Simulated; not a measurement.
Reactions of CH$_{6}$OSi$_{2}$ (`O=C[SiH2][SiH3]`).

Gas-phase electronic energies from the program, PBE0-D4/def2-TZVP geometries. CCSD(T)/CBS is the MP2 limit (def2-TZVPP, def2-QZVPP) plus CCSD(T) − MP2 in def2-TZVPP, frozen cores. This one scheme is used for every species. DFT in def2-TZVPP. def2 core potentials past Kr. For Br, Ge, In outer-core shells are correlated without core-valence functions, which leaves a few kJ/mol of doubt a bond. Scalar relativity is left out up to krypton. One conformer a species, not always the lowest.

```tsv
reaction	r2SCAN-D4 (kJ/mol)	ωB97M-V (kJ/mol)	CCSD/CBS(def2) (kJ/mol)
`O=C[SiH2][SiH3]` + `C=C(S)[SiH2][SiH3]` → `O=C[SiH2][SiH2][SiH3]` + `C=C([SiH3])S`	-7	-10	-9
`O=C[SiH2][SiH3]` + `BOCO[SiH3]` → `BOC[SiH3]` + `O=C[SiH2]O[SiH3]`	-137	-150	-152
`O=C[SiH2][SiH3]` + `BS[SiH3]` → `BS[SiH2][SiH2][SiH3]` + `C=O`	-31	-28	-31
`O=C[SiH2][SiH3]` + `[BH2][GeH2][Br]` → `[SiH3][SiH2]Br` + `[BH2][GeH2][CH]=O`	-9	-3	-6
`O=C[SiH2][SiH3]` + `O[PH][InH2]` → `OP[SiH2][SiH3]` + `O=[CH][InH2]`	31	33	34
`O=C[SiH2][SiH3]` + `OB(F)[SiH3]` → `O=C[SiH]([SiH3])[SiH3]` + `OBF`	-38	-36	-38
`O=C[SiH2][SiH3]` + `C=CS` → `C=C(S)[SiH2][SiH3]` + `C=O`	-16	-20	-22
`O=C[SiH2][SiH3]` + silanol → `O=C[SiH2]O[SiH3]` + SiH₄	-104	-117	-116
`O=C[SiH2][SiH3]` + `OC1(O)CB1F` → `O=C[SiH](F)[SiH3]` + `OC1(O)BC1`	-9	-11	-17
`O=C[SiH2][SiH3]` + `BS[CH2][GeH3]` → `[SiH3]S[CH2][GeH3]` + `B[SiH2]C=O`	83	77	73
```

**Question.** Give the CCSD(T)/CBS values in the same order. (Best estimate.)

**Answer.** The program gave: -9, -149, -33, -8, 33, -39, -23, -113, -14, 77 kJ/mol.

Largest T1 diagnostic: 0.017, for `O=[CH][InH2]`.

Wall-clock times of runs on species here (4 to 14 atoms): PBE0-D4/def2-TZVPP single point (28 runs), 0.35 to 6 s each; wB97M-V/def2-TZVPP single point (28 runs), 1.2 to 20 s each; PBE0-D4/def2-TZVP relaxation (28 runs), 2 s to 2.3 min each; PBE0-D4/def2-TZVP vibrational analysis (21 runs), 4 s to 5.1 min each. They ran on 2 to 4 threads of various AMD EPYC, Arm Neoverse and Intel Xeon processors (where recorded). Some hosts were shared, and the program was a development build.
